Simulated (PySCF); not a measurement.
The vertical singlet excitations below were computed for one of the candidates. Method used: PySCF, TDDFT wB97X-D/def2-SVPD, vertical, gas phase, core orbitals frozen in the response. Geometries: PBE0-D3(BJ)/def2-SVP, one conformer each.

```
state  E (eV)  λ (nm)       f
   S1    7.20   172.1  0.0061
   S2    7.63   162.6   0.017
   S3    7.69   161.3   0.023
   S4    7.88   157.3  0.0069
   S5    7.93   156.4  0.0046
   S6    8.16   151.9  0.0045
```

Question: Which candidate is it? All have the formula C5H9NOSi.
A. `N#C[C@@H]1COCC[SiH2]1`
B. `CO[SiH2]n1cccc1`
C. `CN1C=CC=C1O[SiH3]`

Answer: A. Its S1, at 7.20 eV, is the highest among the candidates; the nearest of the others has S1 at 6.13 eV. S1 is HOMO-1→LUMO+3 (17%), HOMO-1→LUMO+2 (15%), HOMO-1→LUMO (10%). Löwdin shares by element: HOMO oxygen 43%, carbon 19% or more, nitrogen 7% (atoms not listed hold the other 31%); LUMO silicon 24%, carbon 17% or more, hydrogen 7% or more (atoms not listed hold the other 52%). At the same level the other candidates give, for their lowest levels:
- `CO[SiH2]n1cccc1`: 6.13 eV (f 0.069); 6.35 eV (f 0.006); 6.52 eV (f 0.045); 6.81 eV (f 0.070); 7.21 eV (f 0.057); HOMO -8.11, LUMO 1.97 eV
- `Cn1cccc1O[SiH3]`: 5.34 eV (f 0.000); 6.05 eV (f 0.168); 6.12 eV (f 0.057); 6.43 eV (f 0.007); 6.53 eV (f 0.029); HOMO -7.37, LUMO 1.78 eV

Timing: 3 timed runs behind this (TDDFT wB97X-D/def2-SVPD; inputs of 17 atoms) needed 2.1 to 2.8 min of wall time each, on one thread of Intel Xeon at 2.5 GHz (where recorded). Some hosts were shared with other jobs.
